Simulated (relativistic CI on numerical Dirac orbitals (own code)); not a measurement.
Electric-dipole lines of Lr⁸⁶⁺

Method of calculation: Dirac-Coulomb-Breit CI, orbitals from a KLI potential per configuration, QED by a radiative potential, unscaled Slater integrals (own radial code, finite nucleus).

CI space (outside the closed core [Ne]): 3s2.3p5, 3s2.3p4.3d, 3s.3p6, 3s.3p5.3d, 3s.3p4.3d2, 3p6.3d, 3s2.3p3.3d.4p, 3s2.3p4.4s, 3s2.3p4.4p, 3s.3p4.3d.4s, 3p6.4s, 3s2.3p4.4d, 3s2.3p4.4f, 3p6.4p, 3s.3p5.4s, 3s.3p5.4p, 3p5.3d.4p, 3s.3p5.4d, 3s.3p5.4f, 3s2.3p4.5s, 3s2.3p3.4s.4p, 3s2.3p4.5p, 3s2.3p4.5d, 3s2.3p4.5f, 3s2.3p4.5g, 3s.3p4.4s2, 3s.3p5.5s, 3s2.3p4.6s, 3s2.3p3.3d2, 3s2.3p2.3d3, 3s.3p3.3d3, 3s2.3p2.3d2.4s, 3s2.3p2.3d2.4p, 3s2.3p2.3d2.4d, 3p5.3d2, 3p4.3d3, 3p4.3d2.4s, 3p4.3d2.4p, 3p4.3d2.4d, 3s2.3p3.3d.4s, 3s.3p3.3d2.4s, 3s2.3p2.3d.4s2, 3s2.3p2.3d.4s.4p, 3s2.3p2.3d.4s.4d, 3p5.3d.4s, 3p4.3d.4s2, 3p4.3d.4s.4p, 3p4.3d.4s.4d, 3s2.3p3.4s2, 3s.3p3.3d.4s2, 3s2.3p2.4s2.4p, 3s2.3p2.4s2.4d, 3s2.3p3.4p2, 3s2.3p2.3d.4p2, 3s.3p3.3d.4p2, 3s2.3p2.4s.4p2, 3s2.3p2.4p3, 3s2.3p2.4p2.4d. Double excitations out of closed p, d and f shells are left out; levels of such configurations are missing from the list, as are those of other unlisted configurations, and high levels can miss mixing partners. These lack a partner that the ground configuration has and come out too high: 3s2.3p4.4f, 3s.3p5.4p, 3s.3p5.4d, 3s.3p5.4f, 3s2.3p4.5s.

| λ vac (Å) | Lower | Upper | A (s⁻¹) | E lower (eV) | E upper (eV) |
| --- | --- | --- | --- | --- | --- |
| 5.3022 | 3s2.3p3.3d2 2F°_5/2 [11] | 3s2.3p2.3d3 2D_3/2 [170] | 7.95e+13 | 761.23 | 3099.58 |
| 5.3317 | 3s2.3p3.3d2 2G°_7/2 [12] | 3s2.3p2.3d3 2F_5/2 [168] | 1.24e+14 | 761.65 | 3087.06 |
| 5.3394 | 3s2.3p3.3d2 4G°_9/2 [18] | 3s2.3p2.3d3 4D_7/2 [269] | 6.97e+13 | 1109.88 | 3431.93 |
| 5.3480 | 3s2.3p3.3d2 4F°_7/2 [19] | 3s2.3p2.3d3 4D_5/2 [271] | 7.97e+13 | 1118.17 | 3436.50 |
| 5.3538 | 3s2.3p3.3d2 2G°_9/2 [30] | 3s2.3p2.3d3 2F_7/2 [285] | 1.29e+14 | 1172.05 | 3487.87 |
| 5.3574 | 3s2.3p3.3d2 2H°_11/2 [21] | 3s2.3p2.3d3 2G_9/2 [275] | 1.22e+14 | 1136.73 | 3451.00 |
| 5.3628 | 3s2.3p4.3d 2F_7/2 [5] | 3s2.3p3.3d2 2D°_5/2 [96] | 1.31e+14 | 376.11 | 2688.04 |
| 5.3639 | 3s2.3p3.3d2 2F°_7/2 [25] | 3s2.3p2.3d3 2D_5/2 [278] | 9.98e+13 | 1145.57 | 3457.03 |
| 5.3699 | 3s2.3p3.3d2 4G°_11/2 [34] | 3s2.3p2.3d3 4F_9/2 [398] | 9.69e+13 | 1492.22 | 3801.10 |
| 5.3708 | 3s2.3p4.3d 2D_3/2 [2] | 3s2.3p3.3d2 4P°_1/2 [94] | 1.37e+14 | 363.95 | 2672.44 |
| 5.3778 | 3s2.3p4.3d 4F_9/2 [8] | 3s2.3p3.3d2 4D°_7/2 [158] | 1.12e+14 | 730.76 | 3036.24 |
| 5.3797 | 3s2.3p3.3d2 4G°_9/2 [18] | 3s2.3p2.3d3 2G_9/2 [263] | 5.09e+13 | 1109.88 | 3414.54 |
| 5.3833 | 3s2.3p4.3d 4D_5/2 [3] | 3s2.3p3.3d2 4D°_3/2 [95] | 9.66e+13 | 374.64 | 2677.76 |
| 5.3842 | 3s2.3p3.3d2 2F°_7/2 [25] | 3s2.3p2.3d3 2F_7/2 [274] | 8.33e+13 | 1145.57 | 3448.30 |
| 5.3862 | 3s2.3p4.3d 2D_3/2 [6] | 3s2.3p3.3d2 2D°_3/2 [98] | 1.27e+14 | 408.65 | 2710.53 |
| 5.3888 | 3s2.3p4.3d 2D_5/2 [16] | 3s2.3p3.3d2 2P°_3/2 [169] | 1.22e+14 | 793.40 | 3094.16 |
| 5.3905 | 3s2.3p3.3d2 2G°_9/2 [30] | 3s2.3p2.3d3 2G_9/2 [281] | 1.03e+14 | 1172.05 | 3472.08 |
| 5.3947 | 3s2.3p4.3d 2F_7/2 [7] | 3s2.3p3.3d2 2D°_5/2 [153] | 1.00e+14 | 728.90 | 3027.16 |
| 5.3962 | 3s2.3p3.3d2 2H°_11/2 [21] | 3s2.3p2.3d3 2H_11/2 [270] | 1.36e+14 | 1136.73 | 3434.35 |
| 5.4025 | 3s2.3p5 2P°_3/2 [1] | 3s2.3p4.3d 2P_1/2 [66] | 1.52e+14 | 0.00 | 2294.94 |
| 5.4138 | 3s2.3p4.3d 2F_7/2 [5] | 3s2.3p3.3d2 2F°_7/2 [93] | 1.03e+14 | 376.11 | 2666.24 |
| 5.4149 | 3s2.3p4.3d 4D_5/2 [3] | 3s2.3p3.3d2 2D°_5/2 [92] | 5.31e+13 | 374.64 | 2664.34 |
| 5.4257 | 3s2.3p4.3d 2D_5/2 [16] | 3s2.3p3.3d2 2F°_7/2 [166] | 7.60e+13 | 793.40 | 3078.52 |
| 5.4263 | 3s2.3p4.3d 2F_7/2 [7] | 3s2.3p3.3d2 2F°_7/2 [146] | 4.47e+13 | 728.90 | 3013.76 |
| 5.4266 | 3s2.3p4.3d 4F_9/2 [8] | 3s2.3p3.3d2 2G°_9/2 [148] | 4.35e+13 | 730.76 | 3015.53 |
| 5.4271 | 3s2.3p3.3d2 4G°_11/2 [34] | 3s2.3p2.3d3 4G_11/2 [383] | 5.97e+13 | 1492.22 | 3776.77 |
| 5.4313 | 3s2.3p4.3d 2P_1/2 [9] | 3s2.3p3.3d2 2D°_3/2 [154] | 7.08e+13 | 746.74 | 3029.52 |
| 5.4431 | 3s2.3p4.3d 2D_5/2 [14] | 3s2.3p3.3d2 2F°_7/2 [160] | 6.53e+13 | 776.88 | 3054.71 |
| 5.4435 | 3s2.3p4.3d 2D_5/2 [14] | 3s2.3p3.3d2 2F°_5/2 [159] | 6.20e+13 | 776.88 | 3054.55 |
| 5.4473 | 3s2.3p3.3d2 4G°_11/2 [34] | 3s2.3p2.3d3 4H_13/2 [373] | 6.32e+13 | 1492.22 | 3768.28 |
| 5.4551 | 3s2.3p5 2P°_3/2 [1] | 3s2.3p4.3d 2P_3/2 [65] | 5.99e+13 | 0.00 | 2272.80 |
| 5.4625 | 3s2.3p3.3d2 2G°_7/2 [12] | 3s2.3p2.3d3 2G_7/2 [156] | 1.05e+14 | 761.65 | 3031.36 |
| 5.4637 | 3s2.3p4.3d 4F_9/2 [8] | 3s2.3p3.3d2 4G°_11/2 [139] | 5.47e+13 | 730.76 | 3000.00 |
| 5.4667 | 3s2.3p4.3d 4F_9/2 [8] | 3s2.3p3.3d2 2G°_9/2 [138] | 3.33e+13 | 730.76 | 2998.77 |
| 5.4703 | 3s2.3p4.3d 2F_7/2 [7] | 3s2.3p3.3d2 4F°_9/2 [135] | 4.28e+13 | 728.90 | 2995.39 |
| 5.4710 | 3s2.3p5 2P°_3/2 [1] | 3s2.3p4.3d 2D_5/2 [64] | 5.82e+13 | 0.00 | 2266.22 |
| 5.4829 | 3s2.3p3.3d2 2F°_5/2 [11] | 3s2.3p2.3d3 4F_5/2 [151] | 6.53e+13 | 761.23 | 3022.50 |
| 5.5290 | 3s2.3p3.3d2 4F°_7/2 [19] | 3s.3p4.3d2 4D_7/2 [225] | 5.39e+13 | 1118.17 | 3360.61 |
| 5.5425 | 3s2.3p4.3d 2D_3/2 [2] | 3s.3p5.3d 2D°_3/2 [85] | 3.58e+13 | 363.95 | 2600.93 |
| 5.5774 | 3s2.3p4.3d 2D_3/2 [2] | 3s2.3p3.3d2 4G°_5/2 [81] | 2.77e+13 | 363.95 | 2586.93 |
| 5.5939 | 3s2.3p4.3d 4D_5/2 [3] | 3s2.3p3.3d2 4H°_7/2 [83] | 2.47e+13 | 374.64 | 2591.05 |
| 5.6523 | 3s2.3p2.3d3 2H_9/2 [41] | 3s.3p3.3d3 2H°_11/2 [350] | 6.29e+13 | 1545.20 | 3738.72 |
| 15.577 | 3s2.3p4.3d 2F_7/2 [5] | 3s2.3p3.3d2 2G°_9/2 [30] | 3.65e+12 | 376.11 | 1172.05 |
| 15.627 | 3s2.3p5 2P°_3/2 [1] | 3s2.3p4.3d 2D_5/2 [16] | 4.20e+12 | 0.00 | 793.40 |
| 15.706 | 3s2.3p4.3d 4D_5/2 [3] | 3s2.3p3.3d2 2G°_7/2 [27] | 3.18e+12 | 374.64 | 1164.05 |

Terms are leading LS components. Brackets give the number of a level in order of energy, since labels repeat. The list gives strong lines, with weight on those to low levels, without lines whose two gauges differ by over a factor of 2.5, among the lowest 400 of 10092 levels, so that lines to higher ones, which can be the strongest, are missing. Levels whose partners in the same complex of configurations lie outside the list can be far off, and so can their lines. Rates are taken at the computed energies, electric ones in the length gauge.

At this charge energies of transitions that change n are usually good to better than 1 %, and those within a shell (Δn = 0) to a few per cent.

LS names give the leading component of a level, which can be under half, so a name can repeat, a term be missing and a line seem to break the LS rules.

The run behind this took 15 s on one thread of Arm Neoverse V1. The host was shared with other jobs, which can slow a run.
